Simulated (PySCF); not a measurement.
Molecule: SMILES [Al-]1([Br])([Br])[Br+][Al-]([Br])([Br])[Br+]1, Al$_{2}$Br$_{6}$.

Numbering as in the mapped SMILES `[Br:1][Al-:2]1([Br:3])[Br+:4][Al-:5]([Br:6])([Br:7])[Br+:8]1`.

Geometry PBE0-D3(BJ)/def2-SVP throughout; GIAO in PySCF, gas phase, one conformer, non-relativistic; equivalent atoms averaged; basis pcSseg-1.

Question: How do the shifts δ (against HBr, AlH4- at the same level) depend on the functional? (ppm; last column core-seconds on shared hosts with different chips, so compare them loosely)

Answer: 
```tsv
functional	kind	Br4/Br8	Br1/Br3/Br6/Br7	Al2/Al5	core-s
HF	Hartree–Fock	114.9	-83.7	40.3	89
OPBE	GGA	310.6	61.7	44.8	100
B97-D	GGA	290.4	47.4	53.2	94
PBE0	global hybrid	304.1	59.4	51.9	89
mPW1PW91	global hybrid	292.2	48.0	50.5	120
BHandHLYP	global hybrid	224.4	-5.1	50.1	120
wB97X-D	range-separated hybrid	259.5	13.3	52.9	200
LC-wPBE	range-separated hybrid	226.2	-12.3	50.1	160
```

Question: Which nucleus moves most, in ppm?

Answer: Br4/Br8 (bromine bonded to 2 Al, in a 4-membered ring): from 114.9 ppm with HF to 310.6 ppm with OPBE. The smallest spread is 12.9 ppm, at Al2/Al5.

Relativistic effects, spin–orbit coupling among them, are left out; they matter for Br and for the light atoms bonded to it.

Hardware used for the timed runs behind this: one thread of Intel Xeon 6975P-C (where recorded). Some machines were shared with other jobs.
